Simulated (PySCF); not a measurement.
# Calculated properties of `C(Cl)(C(=C=C)C)Cl`

Species: C₅H₆Cl₂.
Atom-mapped SMILES: `[CH2:1]=[C:2]=[C:3]([CH3:4])[CH:5]([Cl:6])[Cl:7]` (hydrogens: H8, H9 on C1; H10, H11, H12 on C4; H13 on C5)

Structural features include: allene or cumulene and C–Cl bond.

**GFN2-xTB geometry**

| Item | Value |
| --- | --- |
| Point group of the GFN2-xTB geometry | Cs |
| Rotational constants A, B, C of the GFN2-xTB geometry | 2.244, 1.196, 1.013 GHz |

**B3LYP/def2-SVPD ground state and vertical TDDFT (core frozen in the response) (PySCF)**

| Item | Value |
| --- | --- |
| Dipole moment | 2.27 D |
| HOMO energy | -7.50 eV |
| LUMO energy | -0.79 eV |
| HOMO–LUMO gap | 6.71 eV |
| Lowest singlet excitation | 5.47 eV (227 nm, f = 0.001) |
| Strongest line among the 8 lowest singlet transitions | S5 at 6.56 eV (189 nm, f = 0.165) |
| Lowest triplet excitation (Tamm–Dancoff) | 4.43 eV |
| Static isotropic polarisability | 94.3 au |
| Electronic spatial extent ⟨r²⟩ about the centre of nuclear charge | 1228 bohr² |

Monoisotopic mass from the formula: 135.9847 u.

The vertical singlet–triplet gap S1 − T1 is 1.04 eV (TDDFT singlet less Tamm–Dancoff triplet). With B = h/(8π²I), that is 505.379 GHz u Å² over I, the principal moments of inertia are 225.2, 422.5 and 498.6 u Å² (most abundant isotopes); the inertial defect Ic − Ia − Ib is -149.1 u Å² (zero for a rigid planar frame, negative otherwise). No computed singlet falls in the visible range (750 to 380 nm, 1.65 to 3.26 eV); S1 lies 2.21 eV above its blue end. S1 lies 1.24 eV below the HOMO–LUMO gap. The dipole matches unit charges of opposite sign 0.47 Å apart (1 e·Å = 4.8032 D). The largest Löwdin shares of the HOMO are 0.32 on C3, 0.29 on C2 and 0.08 on C1. The polarisability is 13.98 Å³ as a volume (1 au = 0.148185 Å³), or 1.35 au for each of the 70 electrons. The 8 singlets span 5.47 to 6.81 eV, and their oscillator strengths add up to 0.33.

Geometry: GFN2-xTB, one conformer, isolated molecule.

For the TDDFT job (B3LYP/def2-SVPD), time: 31 s of wall time; peak memory 0.81 GiB. Hardware: Arm Neoverse V2, one thread, shared host with 32 logical CPUs at a one-minute load of 17.

The values belong to the conformer `[CH2:1]=[C:2]=[C:3]([CH3:4])[CH:5]([Cl:6])[Cl:7]`: C2–C3–C5–Cl6 -118°.
